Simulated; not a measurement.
Reactions of CH$_{4}$Cl$_{2}$OSeSi, SMILES `CO[Si](Cl)(Cl)[SeH]`.

Program: an electronic-structure code. Geometries: PBE0-D4/def2-TZVP. ΔE: electronic, gas phase. CCSD(T)/CBS is the MP2 limit (def2-TZVPP, def2-QZVPP) plus CCSD(T) − MP2 in def2-TZVPP, frozen cores. This one scheme is used for every species, atoms too. Functionals use def2-TZVPP. Open shells (•) are unrestricted, without spin–orbit coupling. Spin–orbit coupling would lower the free atoms: a little for C, Cl, O, Si; clearly for Se. For Ga, Se outer-core shells are correlated without core-valence functions, so the limit isn't a true one: a few kJ/mol of doubt a bond, and 10 to 20 or more in all where bonds break to atoms. Scalar relativity is left out up to krypton. One conformer a species, not always the lowest.

| reaction | PBE0-D4 (kcal/mol) | HF/CBS(def2) (kcal/mol) |
| --- | --- | --- |
| `CO[Si](Cl)(Cl)[SeH]` + H₂O → `CO[Si](O)(Cl)Cl` + H₂Se | -10.7 | -19.1 |
| `CO[Si](Cl)(Cl)[SeH]` + SiH₄ → `CO[Si]([SiH3])(Cl)Cl` + H₂Se | 12.2 | 13.8 |
| `CO[Si](Cl)(Cl)[SeH]` + HCl → `CO[Si](Cl)(Cl)Cl` + H₂Se | -8.1 | -12.1 |
| `CO[Si](Cl)(Cl)[SeH]` + `C[O][GaH2]` → `C[O][GaH][SeH]` + `CO[SiH](Cl)Cl` | -11.9 | -16.7 |
| `CO[Si](Cl)(Cl)[SeH]` + HCl → `Cl[Si](Cl)(Cl)[SeH]` + CH₃OH | 2.8 | 6.1 |
| `CO[Si](Cl)(Cl)[SeH]` → C• + 2 Cl• + 4 H• + O• + Se• + Si• | 845.7 | 607.3 |
| `CO[Si](Cl)(Cl)[SeH]` + H–F → `CO[Si](F)(Cl)[SeH]` + HCl | -9.4 | -16.3 |
| `CO[Si](Cl)(Cl)[SeH]` + `C[O][AlH2]` → `C[O][AlH][SeH]` + `CO[SiH](Cl)Cl` | -16.3 | -20.2 |
| `CO[Si](Cl)(Cl)[SeH]` + H₂Se → `[SeH][SeH]` + `CO[SiH](Cl)Cl` | 13.1 | 9.1 |
| `CO[Si](Cl)(Cl)[SeH]` + `[SiH3]P` → `P[SiH2][SeH]` + `CO[SiH](Cl)Cl` | -1.6 | -4.0 |

(1) Give the CCSD(T)/CBS values in the same order. (An estimate is asked.)

Largest T1 diagnostic: 0.015, for `C[O][GaH2]`.

Results:

(1) The calculation gave: -11.5, 14.1, -8.2, -12.7, 4.7, 849.6, -10.5, -16.9, 14.1, -1.8 kcal/mol.

Wall times of runs on species here (2 to 12 atoms): PBE0-D4/def2-TZVPP single point (20 runs), 0.15 to 19 s each on 2 to 4 threads, plus one NVIDIA H100 GPU for 3 of the runs; PBE0-D4/def2-TZVP vibrational analysis (15 runs), 0.8 s to 3.6 min each on 2 to 4 threads. They ran on various AMD EPYC, Arm Neoverse and Intel Xeon processors (where recorded). Some hosts and some GPUs were shared with other jobs. The program was a development build.
